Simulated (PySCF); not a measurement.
# How methods differ on the interval between two levels of Po²⁺

Po²⁺ [Xe] 4f14 5d10 6s2 6p2 [3P2, M_J = 2] → Po²⁺ [Xe] 4f14 5d10 6s1 6p2 7s1 [5P3, M_J = 3], as a difference of total energies. Calculation: PySCF 2.14, in x2c-SVPall-2c with one added diffuse shell each of s, p type (8s12p7d2f, 93 functions); the two-component X2C-1e Hamiltonian. Correlated levels: [Kr] 4d10 4f14 frozen; the 22 highest virtual spinors dropped. "Screened" scales the spin-orbit matrix elements by Boettger's factors to mimic the two-electron term; Breit and QED terms are absent.

| method | interval between two levels (cm⁻¹) |
| --- | --- |
| GHF (spin-free) | 168990 |
| GMP2 (spin-free) | 180870 |
| GHF (screened spin-orbit) | 175680 |
| GMP2 (screened spin-orbit) | 185190 |

The labels give the starting determinants; with spin-orbit coupling the two ends relaxed to ⟨J²⟩ = 6.01, ⟨L²⟩ = 4.12, ⟨S²⟩ = 1.28 and ⟨J²⟩ = 12.01, ⟨L²⟩ = 2.95, ⟨S²⟩ = 5.48.

The promoted electron is Rydberg-like, and one or two diffuse shells describe it only roughly, which tends to raise the upper state.
